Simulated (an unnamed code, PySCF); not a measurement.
Reaction 2 R1 + 3 R2 → 9 P1, each structure at its B3LYP-D3(BJ)/def2-SVP stationary point, reached from a drawn start (curvature not checked).
R1, O9W3 (SMILES [O][W]1([O])[O][W]([O])([O])[O][W]([O])([O])[O]1) (charge 0, multiplicity 1):
```xyz
12

W     -1.706     1.147    -0.134
W      0.210    -1.358     1.534
W      1.496     0.211    -1.401
O     -1.946     2.680     0.581
O     -3.133     0.733    -0.980
O     -0.280    -2.995     1.504
O      0.907    -1.047     3.064
O      1.634    -0.658    -2.866
O      2.819     1.288    -1.303
O     -1.250    -0.177     1.170
O      1.425    -0.959     0.111
O     -0.176     1.134    -1.282
```
R2, F6W (SMILES [F][W]([F])([F])([F])([F])[F]) (charge 0, multiplicity 1):
```xyz
7

W      0.000     0.000     0.000
F      1.682    -0.673     0.375
F     -0.450    -0.127     1.790
F     -0.625    -1.718    -0.279
F      0.625     1.718     0.280
F      0.450     0.127    -1.790
F     -1.682     0.673    -0.375
```
P1, F2O2W (SMILES [O][W]([O])([F])[F]) (charge 0, multiplicity 1, Z-matrix in Å and degrees):
```
W
O 1 1.7037
O 1 1.7037 2 106.06
F 1 1.8665 2 108.80 3 -116.90
F 1 1.8665 2 108.80 3 116.89
```

P less R. No zero-point or thermal terms; singlets are restricted closed shells; no spin–orbit coupling. The spin states of the d-block species are the ones drawn and need not be the lowest.

Correlated levels freeze the cores.

Run with the unnamed code (Gaussian basis) for Hartree–Fock, density functionals and correlated methods; PySCF for the D3/D4 terms. All values are computed, each at the level named. Elements past Kr take the def2 small-core potentials, without spin–orbit coupling.

```json
[
 {"level": "PBE/def2-TZVPP", "reaction energy (kcal/mol)": "43.43"},
 {"level": "PBE-D4/def2-TZVPP", "reaction energy (kcal/mol)": "59.08"},
 {"level": "BLYP/def2-TZVPP", "reaction energy (kcal/mol)": "25.39"},
 {"level": "PBE0-D4/def2-TZVPP", "reaction energy (kcal/mol)": "66.58"},
 {"level": "MP2/def2-SVP", "reaction energy (kcal/mol)": "9.61"},
 {"level": "MP2/def2-TZVPP", "reaction energy (kcal/mol)": "9.80"},
 {"level": "MP2/def2-QZVPP", "reaction energy (kcal/mol)": "11.91"},
 {"level": "SCS-MP2/def2-SVP", "reaction energy (kcal/mol)": "6.50"},
 {"level": "SCS-MP2/def2-TZVPP", "reaction energy (kcal/mol)": "?"}
]
```

Task: Complete the blanks.

Result: 
- SCS-MP2/def2-TZVPP, reaction energy (kcal/mol): 6.24

The unnamed code is a quantum-chemistry and plane-wave program.
